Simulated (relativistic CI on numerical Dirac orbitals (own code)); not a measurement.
## Calculated levels, Cn LXXVII

These numbers are calculated, not measured: Dirac-Coulomb-Breit CI, separate exchange-only KLI orbitals for each configuration, model QED (radiative potential, 1s self-energy scaled to tabulated hydrogen-like ionisation energies up to Z = 110 and extrapolated), unscaled Slater integrals (own radial code, finite nucleus).

Configurations in the expansion (outside the closed core [Ar] 3d10): 4s2 4p6, 4s2 4p5 4d, 4s2 4p5 4f, 4s 4p6 4d, 4s 4p6 4f, 4s2 4p5 5s, 4s2 4p5 5p, 4p6 4d 4f, 4s2 4p5 5d, 4s 4p6 5s, 4s2 4p5 5f, 4s2 4p5 5g, 4s 4p6 5p, 4s2 4p5 6s, 4p6 4f 5s, 4s 4p6 5d, 4s2 4p5 6p, 4s 4p6 5f, 4s2 4p5 6d, 4s 4p6 5g, 4s2 4p5 6f, 4p6 4d2, 4p5 4d3, 4p5 4d2 4f, 4p5 4d2 5s, 4p5 4d2 5p, 4p6 4f2, 4p5 4d 4f2, 4p5 4f3, 4p5 4f2 5s, 4p5 4f2 5p, 4p6 4d 5s, 4p5 4d 4f 5s, 4p5 4d 5s2, 4p5 4d 5s 5p. Double excitations out of closed p, d and f shells are left out; levels of such configurations are missing from the list, as are those of other unlisted configurations, and high levels can miss mixing partners. These lack a partner that the ground configuration has and come out too high: 4s2 4p5 5d, 4s2 4p5 5f, 4s2 4p5 5g, 4s2 4p5 6s, 4s2 4p5 6p.

```
No.  Configuration  Term  J   E (eV)    %  Landé g  Lifetime (s)
  1        4s2 4p6    1S  0     0.00  100                       
  2     4s2 4p5 4d   3P°  0   292.18  100                       
  3     4s2 4p5 4d   3P°  1   303.61   61    1.111      1.57e-11
  4     4s2 4p5 4d   3F°  3   305.53   54    1.054      1.30e-02
  5     4s2 4p5 4d   3D°  2   308.42   53    1.056      1.53e-03
  6     4s2 4p5 4d   3F°  4   464.13  100    1.236      4.44e-08
  7     4s2 4p5 4d   1D°  2   468.82   47    1.196      3.87e-08
  8     4s2 4p5 4d   3D°  3   478.20   71    1.223      3.65e-08
  9     4s2 4p5 4d   1P°  1   510.12   59    1.025      1.66e-13
 10     4s2 4p5 4f    3D  1   812.70  100    0.488      4.88e-13
 11     4s2 4p5 4f    3G  4   821.84   54    1.023      4.55e-13
 12     4s2 4p5 4f    3D  2   823.59   52    0.926      4.65e-13
 13     4s2 4p5 4f    3F  3   828.19   51    0.986      4.37e-13
 14     4s2 4p5 4f    3G  5   870.75  100    1.187      8.81e-13
 15     4s2 4p5 4f    1F  3   876.90   44    1.128      8.84e-13
 16     4s2 4p5 4f    3F  4   883.16   71    1.167      8.58e-13
 17     4s2 4p5 4f    1D  2   883.56   62    0.996      1.04e-12
 18     4s2 4p5 4d   3F°  2  1231.56   74    0.751      8.04e-11
 19     4s2 4p5 4d   3D°  1  1265.07   47    0.824      2.04e-14
 20     4s2 4p5 4d   3P°  2  1398.54   47    1.274      9.63e-11
 21     4s2 4p5 4d   3F°  3  1402.96   44    1.096      7.09e-11
 22      4s 4p6 4d    3D  1  1475.03  100    0.486      1.81e-14
 23      4s 4p6 4d    3D  2  1481.85   66    1.093      1.86e-14
 24      4s 4p6 4d    3D  3  1637.92   99    1.317      1.91e-14
 25      4s 4p6 4d    1D  2  1652.78   66    1.044      1.88e-14
 26     4s2 4p5 4f    3G  3  1750.11   73    0.812      4.50e-13
 27     4s2 4p5 4f    3F  2  1763.28   44    0.878      3.68e-13
 28     4s2 4p5 4f    3D  3  1805.94   53    1.192      4.47e-13
 29     4s2 4p5 4f    3G  4  1806.84   41    1.070      8.95e-13
 30     4s2 4p5 5s   3P°  2  1934.97  100    1.487      1.32e-11
 31     4s2 4p5 5s   1P°  1  1939.21   66    1.152      1.80e-14
 32      4s 4p6 4f   3F°  2  1992.50  100    0.655      1.90e-14
 33      4s 4p6 4f   3F°  3  1996.34   67    1.041      1.83e-14
 34     4s2 4p5 5p    3P  1  2043.99   50    1.493      2.27e-14
 35      4s 4p6 4f   3F°  4  2045.14  100    1.237      1.87e-14
 36     4s2 4p5 5p    3D  2  2045.59   50    1.152      2.27e-14
 37      4s 4p6 4f   1F°  3  2052.55   67    1.017      1.89e-14
 38     4s2 4p5 5p    1P  1  2467.50   55    1.318      3.28e-14
 39     4s2 4p5 5p    3D  3  2467.57  100    1.322      3.27e-14
 40     4s2 4p5 5p    3P  2  2473.42   67    1.323      3.21e-14
 41     4s2 4p5 5p    1S  0  2488.55   64               3.51e-14
 42     4s2 4p5 5d   3P°  0  2620.24  100               6.29e-14
 43     4s2 4p5 5d   3P°  1  2625.28   57    1.086      3.63e-14
 44     4s2 4p5 5d   3F°  3  2626.01   53    1.053      6.25e-14
 45     4s2 4p5 5d   3D°  2  2629.66   54    1.060      6.10e-14
```

Energies count from the lowest computed level; ° marks odd parity; lifetimes are radiative, by E1, M1, E2, M2, E3 decay to levels of this space only; some are left blank where a channel outside the calculation adds to the decay or the decay crosses a small, uncertain gap.

The mean weight of the leading LS term, summed over parents, in these 45 levels is 69 %, and that of the leading jj configuration (from the same eigenvectors) 100 %, so jj coupling describes them better and the LS labels are nominal.

At this charge energies of transitions that change n are usually good to better than 1 %, and those within a shell (Δn = 0) to a few per cent.

LS names give the leading component of a level, which can be under half, so a name can repeat, a term be missing and a line seem to break the LS rules.

Time and hardware: the calculation behind this needed 3 s (wall time) on one thread of Intel Xeon 6975P-C (Granite Rapids). The host was shared with other jobs.
